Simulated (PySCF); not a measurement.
Geometry (Å), X unknown:
```
atom      x      y      z
  X1   2.62   0.31  -0.20
  N2   0.54   0.38  -0.05
  N3  -0.26   0.25  -1.10
  C4  -1.48   0.28  -0.59
  C5  -1.38   0.43   0.80
  N6  -0.09   0.48   1.12
  H7   2.97   0.97  -1.73
  H8   3.04  -1.34  -0.07
  H9   3.18   1.25   1.11
 H10  -2.36   0.20  -1.23
 H11  -2.15   0.49   1.57
```

Total charge 0, multiplicity 1, PBE0-D3(BJ)/def2-SVP geometry.

GIAO shieldings of the other atoms, PBE0, dyall-v2z on X and pcJ-1 elsewhere, two-component X2C with screened spin–orbit coupling, gas phase (PySCF).

```csv
atoms,spin-free (ppm),with spin–orbit (ppm)
N2,-24.1,-17.5
N3/N6,-116.1,-115.0
C4/C5,44.0,45.0
H7/H8/H9,25.61,23.98
H10/H11,23.56,23.56
```

The difference holds spin–orbit coupling.

Question: What is X, and roughly what is its own shielding with spin–orbit coupling?

Answer: X is tin (Sn); σ = 3679 ppm at X1. The compound is `[SnH3][n]1nccn1`, C₂H₅N₃Sn.

Of two timed runs behind this (PBE0/pcJ-1 Sn:dyall-v2z NMR shielding; inputs of 11 atoms), the shorter needed 73 s of wall time and the longer 3.6 min, on one thread of Arm Neoverse V2. The hosts were shared, so the times are rough.
